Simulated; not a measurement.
Input:

Input:
```yaml
crystal:
  periodic: [false, false, false]
  atoms:
    - {symbol: C, position_ang: [1.54950262, 0.03541386, -0.03666936]}
    - {symbol: C, position_ang: [0.07274314, 0.11773600, 0.06451624]}
    - {symbol: C, position_ang: [-0.96170164, 0.80437000, 0.49431824]}
    - {symbol: C, position_ang: [-1.13702037, -0.61306389, -0.30810985]}
    - {symbol: H, position_ang: [1.94832719, -0.87013057, 0.44491615]}
    - {symbol: H, position_ang: [1.89228484, 0.00110116, -1.08181019]}
    - {symbol: H, position_ang: [2.02253847, 0.90412733, 0.44170104]}
    - {symbol: H, position_ang: [-1.47315837, -1.50156545, 0.24513677]}
    - {symbol: H, position_ang: [-1.53113469, -0.60026836, -1.33427542]}
basis:
  gaussian:
    orbitals: aug-cc-pVDZ
total_charge: -1
magnetization: {spin_polarized: false}
correlation: {method: ccsd_t, electrons: outside_noble_gas}
```

Predict the final energy.

-154.88725 Eh (CCSD(T)/aug-cc-pVDZ). The basis has 137 functions.
